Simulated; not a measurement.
Reaction (cleavage of the Al–Si bond): `[AlH2][SiH2][SiH2]Cl` + `N=C(N)O` → `N/C(O)=[N]\[AlH2]` + `[SiH3][SiH2]Cl`

Computed with an electronic-structure code on PBE0-D4/def2-TZVP structures; ΔE is electronic, products minus reactants. CCSD(T)/CBS adds triple-zeta CCSD(T) − MP2 to the extrapolated MP2 energy (def2 sets, frozen cores). DFT in def2-TZVPP. Each species was taken in one conformer, which may not be the lowest. Close contacts that the SMILES don't draw, and that count in the energies: Cl···Al 2.53 Å in `[AlH2][SiH2][SiH2]Cl`.

| level | ΔE (kcal/mol) |
| --- | --- |
| r2SCAN | -17.7 |
| HF/def2-QZVPP | -26.6 |

(1) What does CCSD(T)/CBS give? (Best estimate.)

Largest T1 diagnostic among the species: 0.014.

## Answers

(1) Computed: -17.6 kcal/mol. The listed levels differ from it by -0.1, -9.0 kcal/mol.

The D4 term adds +1.7 kcal/mol with B3LYP and +0.8 kcal/mol with PBE0; it sums over pairs of atoms, weighted by their polarisabilities, and B3LYP, whose exchange is more repulsive, gets the larger term. From PBE to PBE0 (25 % exact exchange), in def2-TZVPP and without D4, ΔE moves by −0.8 kcal/mol.

B3LYP here is the variant with VWN-RPA as its local correlation; programs differ in this.

CCSD(T)/CBS has its own doubt, a few kJ/mol and more with outer-core shells, so smaller differences from it don't rank the levels.

Wall times of runs on species here (8 to 10 atoms): PBE0-D4/def2-TZVPP single point (4 runs), 1.9 to 5.5 s each on 2 to 4 threads; PBE0-D4/def2-TZVP vibrational analysis (3 runs), 64 s to 3.6 min each on 2 threads. The processor was Arm Neoverse V2 (where recorded). Some hosts were shared with other jobs. The program was a development build.
